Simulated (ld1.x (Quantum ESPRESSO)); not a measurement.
u(r) = r·R(r): atom against pseudo-atom (U (Z = 92))

Columns: radius, all-electron u(r) and pseudo u(r) of the 5f shell (level -0.95 eV) of uranium in the configuration [Xe] 4f14 5d10 5f4 6s2 6p6 6d0 7s2 7p0; LDA (PZ), scalar-relativistic, TM scheme, ld1.x (Quantum ESPRESSO) 7.5.

| r (bohr) | all-electron | pseudo |
| --- | --- | --- |
| 0.152 | 0.2937 | -0.0056 |
| 0.305 | 0.3318 | -0.0733 |
| 0.458 | -0.0547 | -0.2618 |
| 0.610 | -0.4337 | -0.5101 |
| 0.762 | -0.6771 | -0.7052 |
| 0.915 | -0.7953 | -0.8036 |
| 1.068 | -0.8283 | -0.8291 |
| 1.220 | -0.8116 | -0.8116 |
| 1.372 | -0.7691 | -0.7691 |
| 1.525 | -0.7145 | -0.7145 |
| 1.678 | -0.6562 | -0.6562 |
| 1.830 | -0.5992 | -0.5992 |
| 1.982 | -0.5453 | -0.5453 |
| 2.135 | -0.4953 | -0.4953 |
| 2.288 | -0.4498 | -0.4498 |
| 2.440 | -0.4091 | -0.4091 |
| 2.592 | -0.3726 | -0.3726 |
| 2.745 | -0.3398 | -0.3398 |
| 2.898 | -0.3104 | -0.3104 |
| 3.050 | -0.2844 | -0.2844 |
| 3.202 | -0.2612 | -0.2612 |
| 3.355 | -0.2402 | -0.2402 |
| 3.508 | -0.2214 | -0.2214 |
| 3.660 | -0.2046 | -0.2046 |
| 3.812 | -0.1894 | -0.1894 |
| 3.965 | -0.1755 | -0.1755 |

Q: How many radial nodes do the two functions have?

A: The all-electron 5f function has n − l − 1 = 1; the pseudo-wave has 0, since the states of the same l below it are removed with the core.

Q: At about which radius was the pseudo-wave matched?

A: 1.25 bohr, where the columns begin to agree (steps of 0.15 bohr).

Q: Is the pseudo-wave norm-conserving?

A: Yes: the TM scheme keeps the norm inside the radius equal to the all-electron one, which fixes the energy derivative of the logarithmic derivative at the level.

The run behind this took 3.3 s of wall time on one thread (processor not recorded).
